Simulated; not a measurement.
`C=C[Si](N)([SiH3])[SiH3]` + H₂O → `C=C[Si](O)([SiH3])[SiH3]` + NH₃  (formal hydrolysis of the Si–N bond)

Calculated with an electronic-structure code (gas phase, PBE0-D4/def2-TZVP geometries, no zero-point term in ΔE). CBS: MP2 limit from def2 TZ/QZ plus the TZ coupled-cluster correction, frozen cores. This one scheme is used for every species. DFT in def2-TZVPP. B3LYP here is the variant with VWN-RPA as its local correlation; programs differ in this. HSE06 is defined as in plane-wave codes. Each species was taken in one conformer, which may not be the lowest.

```tsv
level	ΔE (kJ/mol)	difference from CCSD(T)/CBS
LDA (SPW92)	-34.8	1.2
PBE-D4	-36.3	-0.3
revPBE-D4	-34.4	1.6
BLYP-D4	-39.9	-3.9
r2SCAN-D4	-41.1	-5.1
B97M-V	-44.4	-8.4
PBE0-D4	-35.1	0.9
B3LYP-D4	-39.3	-3.3
r2SCANh-D4	-40.1	-4.1
r2SCAN0-D4	-38.8	-2.8
HSE06-D4	-35.2	0.8
BHLYP-D4	-39.8	-3.8
CAM-B3LYP-D4	-40.3	-4.3
ωB97X-V	-39.3	-3.3
ωB97M-V	-38.3	-2.3
B2PLYP	-41.9	-5.9
PBE	-39.4	-3.4
revPBE	-41.0	-5.0
BLYP	-46.0	-10.0
r2SCAN	-42.1	-6.1
r2SCAN0	-39.9	-3.9
HSE06	-37.8	-1.8
BHLYP	-43.8	-7.8
CAM-B3LYP	-43.2	-7.2
LC-ωPBE	-37.1	-1.1
RPA@PBE/def2-TZVPP	-39.6	-3.6
HF/def2-SVP	-39.5	-3.5
MP2/def2-SVP	-34.7	1.3
CCSD(T)/def2-SVP	-36.0	0.0
HF/def2-TZVPP	-46.4	-10.4
MP2/def2-TZVPP	-36.0	0.0
SCS-MP2/def2-TZVPP	-39.1	-3.1
CCSD/def2-TZVPP	-39.1	-3.1
CCSD(T)/def2-TZVPP	-38.3	-2.3
HF/def2-QZVPP	-46.4	-10.4
MP2/def2-QZVPP	-34.7	1.3
SCS-MP2/def2-QZVPP	-37.9	-1.9
HF/CBS(def2)	-46.4	-10.4
MP2/CBS(def2)	-33.8	2.2
CCSD/CBS(def2)	-36.9	-0.9
CCSD(T)/CBS	-36.0	0
```

Largest T1 diagnostic among the species: 0.013.

The D4 term adds +4.8 kJ/mol with B3LYP and +2.8 kJ/mol with PBE0; it sums over pairs of atoms, weighted by their polarisabilities, and B3LYP, whose exchange is more repulsive, gets the larger term. In def2-TZVPP, CCSD(T) changes the Hartree–Fock value by +8.2 kJ/mol (the triples alone add +0.9 kJ/mol) and MP2 changes it by +10.4 kJ/mol.

CCSD(T)/CBS has its own doubt, a few kJ/mol and more with outer-core shells, so smaller differences from it don't rank the levels.

Wall-clock times of runs on species here (3 to 17 atoms): PBE0-D4/def2-TZVPP single point (4 runs), 0.2 to 2.2 s each on 2 to 3 threads, plus one NVIDIA H100 GPU for 2 of the runs; PBE0-D4/def2-TZVP relaxation (4 runs), 0.8 to 44 s each on 2 to 3 threads, plus one NVIDIA H100 GPU for 2 of the runs. The processor was AMD EPYC 7R13 (where recorded). Some hosts and some GPUs were shared, so the times are rough. The program was a development build.
